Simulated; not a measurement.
Starting geometry of a relaxation: Cu2F2, start arrangement: trans-bent.

```xyz
4

Cu     0.0000     0.0000    -1.3200
Cu     0.0000     0.0000     1.3200
F     -1.6443     0.0000    -2.2650
F      1.6443     0.0000     2.2650
```
Charge 0, spin multiplicity 1.

**Question.** What does the optimisation end at, by B3LYP (VWN5)-D3(BJ)/def2-TZVP, restricted as run?

**Answer.** After 11 energy evaluations the energy has fallen by 37.3 kcal/mol and the atoms rearrange to a network that is planar, 4 bonds (2 Cu with 2 neighbours, 2 F with 2 neighbours). Against the start: No longer counted as bonds: Cu1–Cu2 (2.64 → 2.52 Å). Newly counted as bonds: Cu1–F4 (3.94 → 1.99 Å), Cu2–F3 (3.94 → 1.99 Å). The end point (D2h): minimum.

Final geometry:
```xyz
4

Cu     0.7925     0.0000    -0.9788
Cu    -0.7925     0.0000     0.9788
F     -1.1951     0.0000    -0.9677
F      1.1951     0.0000     0.9677
```

Bonds are judged by distance (1.2 times the sum of covalent radii, 1.32 for bridging hydrogen, 1.5 where pieces are held stiffly; atoms across a flat four-ring of two O, N, S or halogen bridges, and doubly bridged s-block atoms, are not joined).

The first relaxation and Hessian took very roughly 2.4 core-minutes.
